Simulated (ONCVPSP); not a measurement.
## Am: excitation energies, all-electron against ONCV

Am, optimised norm-conserving Vanderbilt (ONCV), made with ONCVPSP 4.0.1 (PBE, non-relativistic). Core [Xe] 4f14 5d10, reference 5f7 6s2 6p6 6d1 7s1. Waves: 6s+7s: rc 3.05 bohr, ncon 4, nbas 7, qcut 3.5 1/bohr, 2 projectors; 6p: rc 2.60 bohr, ncon 3, nbas 8, qcut 4.2 1/bohr, 3 projectors, debl 3.9 Ha; 6d: rc 3.30 bohr, ncon 3, nbas 7, qcut 4.8 1/bohr, 3 projectors, debl 1.9 Ha; 5f: rc 1.05 bohr, ncon 4, nbas 8, qcut 9.2 1/bohr, 2 projectors, debl 3.6 Ha. Local part: polynomial inside 0.85 bohr (lpopt 5, dvloc0 0 Ha). Core correction: polynomial model core, fcfact 0.7.

Energies are relative to the spin-unpolarised reference configuration 5f7 6s2 6p6 6d1 7s1; without spin polarisation the order of configurations can differ from experiment.

```json
{"valence configuration": "5f7 6s2 6p6 6d0 7s2", "charge": "0", "ΔE all-electron (eV)": "-0.836", "error AE − PS (meV)": "-4.1"}
{"valence configuration": "5f7 6s2 6p6 6d0 7s1", "charge": "+1", "ΔE all-electron (eV)": "4.537", "error AE − PS (meV)": "-2.3"}
{"valence configuration": "5f7 6s2 6p6 6d1 7s0", "charge": "+1", "ΔE all-electron (eV)": "4.575", "error AE − PS (meV)": "-0.6"}
```

Q: What are ΔE and the potential's error for 5f7 6s2 6p6 6d0 7s0?

A: ΔE = 14.538 eV all-electron; the error (AE − PS) is +1.6 meV.

Levels in the configuration 5f7 6s2 6p6 6d0 7s0:

```csv
level,all-electron (eV),pseudo (eV)
5f,-21.567,-21.570
6s,-48.078,-48.059
6p,-33.585,-33.576
```

Note: ghosts flagged at negative energy: s at -564.9 eV, s at -30.6 eV, p at -141.3 eV, d at -32.7 eV; GHOST(+) flagged for p at 240.6 eV. A true bound ghost makes a file unfit for plane-wave use.

Time and hardware: the ONCVPSP run behind this took 9.7 s on one thread (processor not recorded).
